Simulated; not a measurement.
`C=C(C)CO` + `[CH3][AlH2]` → `C=[C](C)[AlH][CH3]` + CH₃OH  (formal exchange of groups at a C–C bond)

Isolated molecules relaxed with PBE0-D4/def2-TZVP; ΔE leaves out vibrations. CBS: MP2 limit from def2 TZ/QZ plus the TZ coupled-cluster correction, frozen cores. This one scheme is used for every species. DFT in def2-TZVPP. B3LYP here is the variant with VWN-RPA as its local correlation; programs differ in this. One conformer a species, not always the lowest.

| level | ΔE (kcal/mol) | difference from CCSD(T)/CBS |
| --- | --- | --- |
| PBE-D4 | -5.1 | 0.1 |
| PBE0-D4 | -4.8 | 0.4 |
| B2PLYP | -5.3 | -0.1 |
| r2SCAN | -5.0 | 0.2 |
| PBE0 | -4.8 | 0.4 |
| B3LYP | -5.4 | -0.2 |
| HF/def2-TZVPP | -4.3 | 0.9 |
| MP2/def2-TZVPP | -5.1 | 0.1 |
| SCS-MP2/def2-TZVPP | -4.9 | 0.3 |
| CCSD/def2-TZVPP | -4.7 | 0.5 |
| CCSD(T)/def2-TZVPP | -4.8 | 0.4 |
| HF/def2-QZVPP | -4.4 | 0.8 |
| MP2/def2-QZVPP | -5.4 | -0.2 |
| HF/CBS(def2) | -4.4 | 0.8 |
| MP2/CBS(def2) | -5.5 | -0.3 |
| CCSD/CBS(def2) | -5.0 | 0.2 |
| CCSD(T)/CBS | -5.2 | 0 |

Largest T1 diagnostic among the species: 0.010.

CCSD(T)/CBS has its own doubt, a few kJ/mol and more with outer-core shells, so smaller differences from it don't rank the levels.

Wall-clock times of runs on species here (6 to 14 atoms): PBE0-D4/def2-TZVPP single point (4 runs), 1.2 to 2.7 s each on 2 to 4 threads; CCSD(T)/def2-QZVPP single point (2 runs), 87 s to 6.2 min each on 2 threads. They ran on Arm Neoverse V1 or Arm Neoverse V2 (where recorded). Some hosts were shared, and the program was a development build.
